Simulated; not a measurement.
Sr+, configuration [Kr] 4f1 (not the ground configuration).

Calculated with a radial shooting solver on a logarithmic mesh with Libxc functionals: scalar-relativistic Kohn-Sham, PBE, spin-polarised, spherical densities, point nucleus; open shells are filled with parallel spins first (spin-orbit coupling, left out, can overturn this in heavy ions).

Energy parts (hartree):
total: -3179.00537
kinetic: 3260.05367
electron-nucleus: -7642.29090
Hartree: 1307.91357
exchange-correlation: -104.68172

Orbitals (lengths in bohr, moments of r in powers of bohr; <r^-3> diverges for s and p1/2):
orbital,occ.,eigenvalue (hartree),<r^-3>
1s down,1,-586.0768,-
1s up,1,-586.0768,-
2s down,1,-79.69214,-
2s up,1,-79.69213,-
2p down,3,-70.85266,1803
2p up,3,-70.85265,1803
3s down,1,-12.65087,-
3s up,1,-12.65086,-
3p down,3,-9.79808,279.0
3p up,3,-9.79806,279.0
3d down,5,-5.08894,35.25
3d up,5,-5.08893,35.25
4s up,1,-1.87888,-
4s down,1,-1.87877,-
4p up,3,-1.21000,31.52
4p down,3,-1.20964,31.55
4f up,1,-0.09612,0.003958

The highest occupied level is 4f up at -2.616 eV. The density falls to 0.001 e/bohr^3 at r = 3.39 bohr. Spin moment in Bohr magnetons: 1. Summed over all electrons, <r^2> = 105.3 bohr^2, which gives a Langevin (diamagnetic) susceptibility term of -83.4 x 10^-6 cm^3/mol.

Cost: the run behind this took 0.26 s of wall time on one thread (processor not recorded).
